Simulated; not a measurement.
Q: These are the eigenvalues of the occupied orbitals of an atom or ion with whole-number occupations (eV). Calculated with a radial shooting solver on a logarithmic mesh with Libxc functionals: Dirac Kohn-Sham, exchange-only PBE, spin-unpolarised, spherical densities, finite nucleus; Fermi nuclear charge, rms radius of each element as measured or else 0.836 A^(1/3) + 0.57 fm.

orbital  eigenvalue
1s1/2     -93198.96
2s1/2     -16939.54
2p1/2     -16297.75
2p3/2     -13841.43
3s1/2     -4231.636
3p1/2     -3939.386
3p3/2     -3387.391
3d3/2     -2907.070
3d5/2     -2790.451
4s1/2     -1105.347
4p1/2     -977.2832
4p3/2     -840.1063
4d3/2     -631.3804
4d5/2     -605.7391
4f5/2     -334.0839
4f7/2     -328.0507
5s1/2     -324.3532
5p1/2     -278.0934
5p3/2     -248.8471
5d3/2     -180.2982
5d5/2     -175.8948

Which element is it, and in what charge state? The configuration may be excited. Open shells, if any, fill j = l - 1/2 first.

A: Z = 84, polonium, charge +10: Po10+ in [Xe] 4f14 5d6. The list shows which subshells hold electrons but not how many an open one holds; the 1s level, -3425 hartree, gives Z - s = 82.8 by -(Z - s)^2/2, which with screening and relativity narrows Z to a few neighbours, and the depths of the outer levels then fix element, charge and occupations together.

The calculation behind this took 0.15 s of wall time on one thread (processor not recorded).
